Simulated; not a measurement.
All-electron atom: the rutherfordium ion Rf34+ in [Kr] 4d10 4f14 5s2 5p(1/2: 2, 3/2: 3) 5d(3/2: 3, 5/2: 0) (not the ground configuration).

All-electron calculation, Dirac Kohn-Sham, PBE, spin-unpolarised, spherical densities, finite nucleus; Fermi nuclear charge, rms radius 5.95 fm (estimated from 0.836 A^(1/3) + 0.57 fm). Program: a radial shooting solver on a logarithmic mesh with Libxc functionals.

Energy parts (hartree):
| part | energy |
|---|---|
| total | -38185.4716 |
| kinetic | 50827.1672 |
| electron-nucleus | -99487.7621 |
| Hartree | 11035.6720 |
| exchange-correlation | -560.5487 |

Orbitals (lengths in bohr, moments of r in powers of bohr; r(90%) holds 90 % of the orbital's charge):
[
 {"orbital": "1s1/2", "occ.": "2", "eigenvalue (hartree)": "-5813.780", "r(90%)": "0.0212", "<r^4>": "9.894e-08", "<r^2>": "0.0001814", "<1/r>": "155.8"},
 {"orbital": "2s1/2", "occ.": "2", "eigenvalue (hartree)": "-1172.419", "r(90%)": "0.0741", "<r^4>": "0.00001249", "<r^2>": "0.002612", "<1/r>": "40.69"},
 {"orbital": "2p1/2", "occ.": "2", "eigenvalue (hartree)": "-1139.033", "r(90%)": "0.0632", "<r^4>": "6.790e-06", "<r^2>": "0.001735", "<1/r>": "40.87"},
 {"orbital": "2p3/2", "occ.": "4", "eigenvalue (hartree)": "-874.7052", "r(90%)": "0.0792", "<r^4>": "0.00001645", "<r^2>": "0.002887", "<1/r>": "26.31"},
 {"orbital": "3s1/2", "occ.": "2", "eigenvalue (hartree)": "-335.8279", "r(90%)": "0.180", "<r^4>": "0.0004430", "<r^2>": "0.01702", "<1/r>": "14.55"},
 {"orbital": "3p1/2", "occ.": "2", "eigenvalue (hartree)": "-320.0318", "r(90%)": "0.172", "<r^4>": "0.0003644", "<r^2>": "0.01503", "<1/r>": "14.50"},
 {"orbital": "3p3/2", "occ.": "4", "eigenvalue (hartree)": "-257.0517", "r(90%)": "0.201", "<r^4>": "0.0006894", "<r^2>": "0.02098", "<1/r>": "10.63"},
 {"orbital": "3d3/2", "occ.": "4", "eigenvalue (hartree)": "-232.3414", "r(90%)": "0.179", "<r^4>": "0.0004214", "<r^2>": "0.01548", "<1/r>": "10.53"},
 {"orbital": "3d5/2", "occ.": "6", "eigenvalue (hartree)": "-220.6268", "r(90%)": "0.186", "<r^4>": "0.0004999", "<r^2>": "0.01702", "<1/r>": "9.864"},
 {"orbital": "4s1/2", "occ.": "2", "eigenvalue (hartree)": "-118.7094", "r(90%)": "0.372", "<r^4>": "0.008300", "<r^2>": "0.07629", "<1/r>": "6.273"},
 {"orbital": "4p1/2", "occ.": "2", "eigenvalue (hartree)": "-111.2143", "r(90%)": "0.371", "<r^4>": "0.008121", "<r^2>": "0.07462", "<1/r>": "6.179"},
 {"orbital": "4p3/2", "occ.": "4", "eigenvalue (hartree)": "-93.52323", "r(90%)": "0.424", "<r^4>": "0.01399", "<r^2>": "0.09859", "<1/r>": "4.858"},
 {"orbital": "4d3/2", "occ.": "4", "eigenvalue (hartree)": "-81.77317", "r(90%)": "0.422", "<r^4>": "0.01345", "<r^2>": "0.09435", "<1/r>": "4.696"},
 {"orbital": "4d5/2", "occ.": "6", "eigenvalue (hartree)": "-78.67474", "r(90%)": "0.437", "<r^4>": "0.01541", "<r^2>": "0.1013", "<1/r>": "4.462"},
 {"orbital": "4f5/2", "occ.": "6", "eigenvalue (hartree)": "-63.29112", "r(90%)": "0.420", "<r^4>": "0.01286", "<r^2>": "0.08773", "<1/r>": "4.249"},
 {"orbital": "4f7/2", "occ.": "8", "eigenvalue (hartree)": "-62.39151", "r(90%)": "0.426", "<r^4>": "0.01368", "<r^2>": "0.09073", "<1/r>": "4.162"},
 {"orbital": "5s1/2", "occ.": "2", "eigenvalue (hartree)": "-54.40397", "r(90%)": "0.697", "<r^4>": "0.1048", "<r^2>": "0.2777", "<1/r>": "3.041"},
 {"orbital": "5p1/2", "occ.": "2", "eigenvalue (hartree)": "-51.06369", "r(90%)": "0.711", "<r^4>": "0.1126", "<r^2>": "0.2865", "<1/r>": "2.958"},
 {"orbital": "5p3/2", "occ.": "3", "eigenvalue (hartree)": "-45.41725", "r(90%)": "0.791", "<r^4>": "0.1738", "<r^2>": "0.3575", "<1/r>": "2.485"},
 {"orbital": "5d3/2", "occ.": "3", "eigenvalue (hartree)": "-40.28434", "r(90%)": "0.824", "<r^4>": "0.2019", "<r^2>": "0.3817", "<1/r>": "2.351"},
 {"orbital": "5d5/2", "occ.": "0", "eigenvalue (hartree)": "-39.30162", "r(90%)": "0.845", "<r^4>": "0.2231", "<r^2>": "0.4018", "<1/r>": "2.269"}
]

The highest occupied level is 5d3/2 at -1096.2 eV. Summed over all electrons, <r^2> = 6.612 bohr^2, which gives a Langevin (diamagnetic) susceptibility term of -5.24 x 10^-6 cm^3/mol. The electron density at the nucleus is 1.719e+07 e/bohr^3. The density falls to 0.001 e/bohr^3 at r = 1.34 bohr.

Run time: the calculation behind this needed 0.19 s of wall time on one thread (processor not recorded).
